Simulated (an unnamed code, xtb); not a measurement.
Molecule: ZnF, charge 1, multiplicity 1. SMILES: [Zn+][F]

Atoms: Zn1, F2. Bonds: Zn1-F2.

Optimised bond lengths (Å) and angles (degrees) at several levels: GFN1-xTB with xtb; GFN2-xTB with xtb; HF/def2-TZVP with the unnamed code; PBE/def2-TZVP with the unnamed code; r2SCAN/def2-TZVP with the unnamed code; PBE0/def2-TZVP with the unnamed code; MP2/def2-TZVP with the unnamed code.

| coordinate | GFN1-xTB | GFN2-xTB | HF/def2-TZVP | PBE/def2-TZVP | r2SCAN/def2-TZVP | PBE0/def2-TZVP | MP2/def2-TZVP |
|---|---|---|---|---|---|---|---|
| Zn1-F2 | 1.627 | 1.735 | 1.709 | 1.732 | 1.712 | 1.714 | 1.710 |
